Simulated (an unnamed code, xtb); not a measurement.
C2BMg+: which of two structures lies lower

We compare a, a singlet given by its coordinates, with b, a singlet given by its coordinates. Both are isolated ions in the gas phase, relaxed with r2SCAN-D4/def2-SVP.

a (Å):

```
atom    x (Å)    y (Å)   z (Å)
   C  -0.7486  -0.8106  1.3007
   C   0.0991   0.1401  1.3903
   B  -0.8698  -0.5126  2.6909
  Mg   0.4485   1.1070  3.2915
```

Close contacts (Å): C1–C2 1.28, C1–B3 1.43, C2–B3 1.75, C2–Mg4 2.16, B3–Mg4 2.17.

b (Å):

```yaml
atoms:
  - { symbol: C, position_ang: [0.0000, 0.0000, -0.9114] }
  - { symbol: C, position_ang: [0.0000, 0.0000, -2.2131] }
  - { symbol: B, position_ang: [0.0000, 0.0000, 0.4665] }
  - { symbol: Mg, position_ang: [0.0000, 0.0000, 2.6581] }
```

Close contacts (Å): C1–C2 1.30, C1–B3 1.38, B3–Mg4 2.19.

Which of the two would you expect CCSD(T)/def2-TZVPP electronic energies to favour?

Structure a; the calculation gives E(b) − E(a) = +0.434 eV.

The same difference at several levels:

```tsv
level	geometry	E(b) − E(a) (eV)	departure from the last row (eV)	job, with rough time for the two
r2SCAN-D4/def2-SVP	r2SCAN-D4/def2-SVP	+0.389	−0.046	optimisation, 12 s
HF/def2-TZVPP	r2SCAN-D4/def2-SVP	+0.236	−0.198	part of the CCSD(T) run
MP2/def2-TZVPP	r2SCAN-D4/def2-SVP	+0.519	+0.084	part of the CCSD(T) run
CCSD(T)/def2-TZVPP	r2SCAN-D4/def2-SVP	+0.434		single point, 30 s
```

The levels shown agree on the order. The largest departure from CCSD(T)/def2-TZVPP is that of HF/def2-TZVPP, 0.198 eV. Levels run at GFN2-xTB geometries aren't shown.

With harmonic frequencies from r2SCAN-D4/def2-SVP (ideal gas, rigid rotor, one conformer each, 200 K, 1 atm): the zero-point term adds −0.029 eV; ΔH is +0.424 and ΔG +0.416 eV.

The T1 diagnostic of structure b is large, so the coupled-cluster value is less sure. The correlated steps freeze 4 core orbitals; the last core shell of Mg is correlated, in a basis made for valence electrons. Run with the unnamed code; the last row on 1 thread of Arm Neoverse V1 on a shared host.
